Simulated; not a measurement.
Reactions of C₃H₁₀BNSi, SMILES `BN(C=C)[SiH2]C`.

Program: an electronic-structure code. Geometries: PBE0-D4/def2-TZVP. ΔE: electronic, gas phase. CCSD(T)/CBS adds triple-zeta CCSD(T) − MP2 to the extrapolated MP2 energy (def2 sets, frozen cores). This one scheme is used for every species. DFT in def2-TZVPP. Triplets are unrestricted, without spin–orbit coupling. def2 core potentials past Kr. For Ge, Sn outer-core shells are correlated without core-valence functions, which leaves a few kJ/mol of doubt a bond. Scalar relativity is left out up to krypton. One conformer a species, not always the lowest.

```
                                                                       reaction  r2SCAN-D4 (kJ/mol)  ωB97X-V (kJ/mol)
                                       `BN(C=C)[SiH2]C` → `BN(C)C=C` + `[SiH2]`                 353               341
`BN(C=C)[SiH2]C` + `[SiH3][AlH][SnH3]` → `C[SiH2][AlH][SnH3]` + `BN([SiH3])C=C`                  11                11
                    `BN(C=C)[SiH2]C` + `CB(N)Cl` → `BN(C=C)[SiH2]Cl` + `CB(C)N`                  -4                -6
                          `BN(C=C)[SiH2]C` + SiH₄ → `BN(C=C)[SiH2][SiH3]` + CH₄                  -4                 0
          `BN(C=C)[SiH2]C` + `F[Si](F)(F)S` → `CS[Si](F)(F)F` + `BN([SiH3])C=C`                  58                55
         `BN(C=C)[SiH2]C` + `FC1C[SiH2]1` → `B[Si@@H]1C[C@H]1F` + `C=CN[SiH2]C`                 118               135
      `BN(C=C)[SiH2]C` + `[CH3][Zn][NH2]` → `C[CH2][Zn][NH2]` + `BN([SiH3])C=C`                  69                65
      `BN(C=C)[SiH2]C` + `OB(O)[O][GeH3]` → `C[SiH2]OB(O)O` + `B[N]([GeH3])C=C`                 -30               -29
                         `BN(C=C)[SiH2]C` → `BN([SiH3])C=C` + `[CH2]` (triplet)                 462               491
                  `BN(C=C)[SiH2]C` + `C=C1C=C1` → `BN([SiH3])C=C` + `C=C1C=C1C`                  17                16
```

Give the CCSD(T)/CBS values in the same order. (An estimate is asked.)

The calculation gave: 336, 10, -8, 1, 57, 136, 66, -33, 482, 20 kJ/mol.

Largest T1 diagnostic: 0.017, for `B[Si@@H]1C[C@H]1F`.

Wall-clock times of runs on species here (3 to 16 atoms): PBE0-D4/def2-TZVPP single point (25 runs), 0.25 to 12 s each on 2 to 4 threads, plus one NVIDIA H100 GPU for 5 of the runs; PBE0-D4/def2-TZVP vibrational analysis (20 runs), 0.9 s to 5.8 min each on 2 to 4 threads, plus one NVIDIA H100 GPU for 2 of the runs. They ran on various AMD EPYC, Arm Neoverse and Intel Xeon processors (where recorded). Some hosts and some GPUs were shared, so the times are rough. The program was a development build.
